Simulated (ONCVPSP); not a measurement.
# Scattering properties, ONCV potential for Bk (Z = 97)

ONCVPSP 4.0.1 input, shortened (lines: element, Z, core and valence counts, functional; n l f; lmax; l rc ep ncon nbas qcut; lloc lpopt rc5 dvloc0; l nproj debl; icmod fcfact rcfact), PBE, non-relativistic:

```
  Bk 97.00   14    4        4      upf
    1    0    2.00
    2    0    2.00
    2    1    6.00
    3    0    2.00
    3    1    6.00
    3    2   10.00
    4    0    2.00
    4    1    6.00
    4    2   10.00
    4    3   14.00
    5    0    2.00
    5    1    6.00
    5    2   10.00
    5    3    8.00
    6    0    2.00
    6    1    6.00
    6    2    1.00
    7    0    2.00
    2
    0    2.70    0.00    4    7    4.80
    1    2.25    0.00    4    8    7.60
    2    3.70    0.00    4    9    3.80
    4    5    2.20    2.00
    0    2    1.10
    1    2    0.70
    2    2    3.00
    2    0.50    0.70
```

In the p channel the program set the typed energies aside and used -0.908, 0.250 Ha.

The phase is arctan(r·R′/R) of the radial function R(r), unwrapped; energies in Ha, scanned from -3 to 5 Ha. A pole is an energy at which the radial function vanishes at the test radius. The pseudo phase is shifted by a multiple of π to meet the all-electron one at the reference energy, and phase errors are pseudo minus all-electron; the curves can meet again beyond the range given. Levels narrower than the energy grid can be missing from the lists of poles.

```csv
channel,radius (bohr),reference energy (Ha),"poles, all-electron","poles, pseudo",unbroken range about the reference energy with phases within 0.05 rad,phase error 1 Ha above the reference energy (rad)
s,2.74,-0.13,"-1.38, 2.21","-1.38, 2.13, 4.77",below 3.0,-0.003
p,2.28,-0.91,-0.30,-0.30,the whole range,+0.000
d,3.77,-0.13,"0.01, 1.64, 4.27","0.01, 1.69, 4.72",-0.2 to 0.2,+0.104
```

Phases in the d channel:

| E (Ha) | all-electron | pseudo |
| --- | --- | --- |
| -2.98 | 1.447 | 1.450 |
| -2.76 | 1.442 | 1.445 |
| -2.54 | 1.435 | 1.438 |
| -2.32 | 1.428 | 1.431 |
| -2.10 | 1.419 | 1.423 |
| -1.88 | 1.408 | 1.413 |
| -1.66 | 1.395 | 1.401 |
| -1.44 | 1.379 | 1.385 |
| -1.22 | 1.357 | 1.365 |
| -1.00 | 1.325 | 1.335 |
| -0.78 | 1.274 | 1.287 |
| -0.56 | 1.172 | 1.192 |
| -0.34 | 0.787 | 0.829 |
| -0.12 | -1.246 | -1.246 |
| 0.10 | -1.691 | -1.669 |
| 0.32 | -1.961 | -1.886 |
| 0.54 | -2.790 | -2.397 |
| 0.76 | -4.151 | -3.919 |
| 0.98 | -4.476 | -4.422 |
| 1.20 | -4.595 | -4.572 |
| 1.42 | -4.663 | -4.649 |
| 1.64 | -4.713 | -4.702 |
| 1.86 | -4.759 | -4.749 |
| 2.08 | -4.813 | -4.803 |
| 2.30 | -4.896 | -4.884 |
| 2.52 | -5.102 | -5.085 |
| 2.74 | -6.292 | -6.275 |
| 2.96 | -7.462 | -7.460 |
| 3.18 | -7.661 | -7.656 |
| 3.40 | -7.738 | -7.729 |
| 3.62 | -7.781 | -7.770 |
| 3.84 | -7.811 | -7.796 |
| 4.06 | -7.835 | -7.815 |
| 4.28 | -7.855 | -7.830 |
| 4.50 | -7.875 | -7.843 |
| 4.72 | -7.897 | -7.854 |
| 4.94 | -7.924 | -7.864 |

Timing: the ONCVPSP run behind this needed 5.7 s on one thread (processor not recorded).
